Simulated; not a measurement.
Values are calculated unless marked as measured or tabulated.
Rb20+, 17 electrons, occupied as [Ne] 3s2 3p5 (the NIST ground configuration).

Code: a radial shooting solver on a logarithmic mesh with Libxc functionals. Model: scalar-relativistic Kohn-Sham, exchange-only PBE, spin-unpolarised, spherical densities, point nucleus.

Energy parts (Ry):
total: -5495.16868
kinetic: 5642.47764
electron-nucleus: -12181.69989
Hartree: 1191.75361
exchange: -147.70004

Orbitals (lengths in bohr, moments of r in powers of bohr):
| orbital | occ. | eigenvalue (Ry) | <1/r> |
|---|---|---|---|
| 1s | 2 | -1164.398 | 37.87 |
| 2s | 2 | -206.2329 | 8.501 |
| 2p | 6 | -189.8133 | 8.293 |
| 3s | 2 | -70.48379 | 3.235 |
| 3p | 5 | -65.19818 | 3.129 |
| 3d | 0 | -57.59196 | 2.970 |
| 4s | 0 | -34.61328 | 1.630 |

The highest occupied level is 3p at -887.07 eV. For comparison, the ionisation energy in NIST's Atomic Spectra Database is 905 eV (semi-empirical). In exact Kohn-Sham theory the highest level is minus the ionisation energy, but local and semilocal functionals leave it too shallow, through self-interaction and a potential that decays too fast; potentials with the right tail come closer. Summed over all electrons, <r^2> = 1.843 bohr^2, which gives a Langevin (diamagnetic) susceptibility term of -1.46 x 10^-6 cm^3/mol. The density falls to 0.001 e/bohr^3 at r = 1.22 bohr.

Beside tabulated values, note that spin-unpolarised runs miss the spin-polarisation part of the exchange energy of open shells.

Timing: the calculation behind this took 0.09 s of wall time on one thread of Arm Neoverse N1. The host was shared, so the time is rough.
